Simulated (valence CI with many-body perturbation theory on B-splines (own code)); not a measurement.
# Level structure of Ts CXIII

Computed by relativistic CI+MBPT: three valence electrons over a frozen Dirac-Fock core [He], a basis of 9 s, 9 p, 8 d, 6 f, 3 g, 1 h functions for each j, with the one-electron correlation potential Σ1 (screened to all orders), the two-electron term Σ2, the three-electron term Σ3, Breit, model QED; selected single and double excitations, second order for the rest, scaled by the run's own slope (own B-spline code, finite nucleus).

No measured spectrum was set against this ion. As an estimate, large intervals hold to a few tenths of a per cent, small ones and those within an open d or f shell to about a per cent. The start configuration was taken from a lighter ion of the sequence.

Levels 1 to 42 of 42, with energies above the lowest level, (2s^2 2p1/2) J=1/2. "Leading %" is the weight of the configuration and term that name the level; weights of strongly mixed levels are sums over their largest components and can fall short, so below about 35 % the name and the second component can differ from the true leading terms, or belong to a minority configuration. In the jj column 3d3/2^4 stands for four electrons in 3d with j = 3/2. Lifetimes count E1, E2, E3, M1 and M2 decay at the calculated energies, and are blank where another channel may lead or the interval is too uncertain; long ones can be off by a factor of two.

```
No.  Configuration  Term    J  E (eV)  Leading %   Second component  Lifetime      g              Leading jj
  1         2s2 2p   2P°  1/2       0        100                               0.503      2s^2 2p1/2 (100 %)
  2         2s 2p2    4P  1/2     427         45     33 % 2s 2p2 2S   43.7 ps  1.859      2s 2p1/2^2 (100 %)
  3         2s2 2p   2P°  3/2   14768         98                      22.1 fs  1.237       2s^2 2p3/2 (98 %)
  4         2s 2p2    4P  3/2   14976         89      7 % 2s 2p2 2D   38.0 fs  1.553  2s 2p1/2 2p3/2 (100 %)
  5         2s 2p2    2D  5/2   15004         66     34 % 2s 2p2 4P   1.13 ps  1.214  2s 2p1/2 2p3/2 (100 %)
  6         2s 2p2    2D  3/2   15173         60     39 % 2s 2p2 2P    457 as  0.906  2s 2p1/2 2p3/2 (100 %)
  7         2s 2p2    2P  1/2   15181         67     33 % 2s 2p2 4P    443 as  1.274  2s 2p1/2 2p3/2 (100 %)
  8            2p3   2P°  3/2   15600         49       27 % 2p3 2D°    620 as  1.240    2p1/2^2 2p3/2 (98 %)
  9         2s 2p2    4P  5/2   29797         66     34 % 2s 2p2 2D   1.80 fs  1.357      2s 2p3/2^2 (100 %)
 10         2s 2p2    2S  1/2   30021         67     22 % 2s 2p2 4P    575 as  1.839      2s 2p3/2^2 (100 %)
 11         2s 2p2    2P  3/2   30025         56     33 % 2s 2p2 2D    296 as  1.116      2s 2p3/2^2 (100 %)
 12            2p3   4S°  3/2   30250         56       44 % 2p3 2D°    300 as  1.384   2p1/2 2p3/2^2 (100 %)
 13            2p3   2D°  5/2   30256        100                       305 as  1.091   2p1/2 2p3/2^2 (100 %)
 14            2p3   2P°  1/2   30386        100                       294 as  0.503   2p1/2 2p3/2^2 (100 %)
 15         2s2 3s    2S  1/2   35627         96                       302 as  1.934          2s^2 3s (96 %)
 16         2s2 3p   2P°  1/2   35741         87   6 % 2s 2p 3s 2P°   2.39 fs  0.648       2s^2 3p1/2 (87 %)
 17       2s 2p 3s   4P°  1/2   35820         86  11 % 2s 2p 3s 2P°    320 as  2.295      2s 2p1/2 3s (96 %)
 18       2s 2p 3s   4P°  3/2   35843         56  44 % 2s 2p 3s 2P°    293 as  1.431     2s 2p1/2 3s (100 %)
 19       2s 2p 3p    4D  1/2   35901         73   22 % 2s 2p 3p 2P    532 as  0.167  2s 2p1/2 3p1/2 (100 %)
 20       2s 2p 3p    4D  3/2   35921         37   37 % 2s 2p 3p 2D    194 as  0.985  2s 2p1/2 3p1/2 (100 %)
 21       2s 2p 3s   2P°  1/2   35946         93     6 % 2s2 3p 2P°    347 as  0.516      2s 2p1/2 3s (94 %)
 22       2s 2p 3p    4P  1/2   36073         43   32 % 2s 2p 3p 2S    287 as  1.807   2s 2p1/2 3p1/2 (98 %)
 23         2p2 3s    4P  1/2   36339         43     31 % 2p2 3s 2S    349 as  1.938       2p1/2^2 3s (95 %)
 24         2p2 3p   2P°  1/2   36401         48    36 % 2p2 3p 4D°    132 as  0.600    2p1/2^2 3p1/2 (96 %)
 25         2s2 3p   2P°  3/2   40111         96                      2.35 fs  1.291       2s^2 3p3/2 (96 %)
 26         2s2 3d    2D  3/2   40202         94                      70.9 as  0.761       2s^2 3d3/2 (94 %)
 27       2s 2p 3p    4P  3/2   40298         35   24 % 2s 2p 3p 4D   2.00 fs  1.413  2s 2p1/2 3p3/2 (100 %)
 28       2s 2p 3p    2D  5/2   40324         44   40 % 2s 2p 3p 4D   3.07 fs  1.246  2s 2p1/2 3p3/2 (100 %)
 29       2s 2p 3p    2D  3/2   40343         45   26 % 2s 2p 3p 2P   1.17 fs  1.133   2s 2p1/2 3p3/2 (98 %)
 30       2s 2p 3p    2P  1/2   40348         44   22 % 2s 2p 3p 2S    486 as  1.366  2s 2p1/2 3p3/2 (100 %)
 31       2s 2p 3d   4F°  3/2   40377         64  15 % 2s 2p 3d 2D°    229 as  0.592  2s 2p1/2 3d3/2 (100 %)
 32       2s 2p 3d   2F°  5/2   40404         40  34 % 2s 2p 3d 4F°    453 as  0.926  2s 2p1/2 3d3/2 (100 %)
 33       2s 2p 3d   2P°  3/2   40424         29  27 % 2s 2p 3d 2D°   65.0 as  1.036  2s 2p1/2 3d3/2 (100 %)
 34       2s 2p 3d   4D°  1/2   40432         51  44 % 2s 2p 3d 2P°   58.6 as  0.475  2s 2p1/2 3d3/2 (100 %)
 35         2p2 3p   2P°  3/2   40786         37    18 % 2p2 3p 4D°    859 as  1.290    2p1/2^2 3p3/2 (96 %)
 36         2p2 3d    2D  3/2   40856         44     30 % 2p2 3d 4F    378 as  0.756    2p1/2^2 3d3/2 (96 %)
 37         2s2 3d    2D  5/2   41045         96                      95.4 as  1.161       2s^2 3d5/2 (96 %)
 38       2s 2p 3d   4P°  5/2   41219         34  32 % 2s 2p 3d 4D°   95.3 as  1.286  2s 2p1/2 3d5/2 (100 %)
 39       2s 2p 3d   2F°  7/2   41247         44  34 % 2s 2p 3d 4F°   96.2 as  1.166  2s 2p1/2 3d5/2 (100 %)
 40       2s 2p 3d   2F°  5/2   41265         44  28 % 2s 2p 3d 2D°   93.8 as  1.035  2s 2p1/2 3d5/2 (100 %)
 41       2s 2p 3d   2P°  3/2   41273         40  29 % 2s 2p 3d 2D°   93.0 as  1.152  2s 2p1/2 3d5/2 (100 %)
 42         2p2 3d    2D  5/2   41700         39     17 % 2p2 3d 4D   94.4 as  1.161    2p1/2^2 3d5/2 (96 %)
```

The ionisation energy to 2s2 1S_0 of the next ion comes out as 60758 eV. All 42 levels together are meant to be complete up to 41993 eV.

Timing: the calculation behind this needed 8.8 s of wall time on one thread of Arm Neoverse V2. The host was shared with other jobs, which can slow a run.
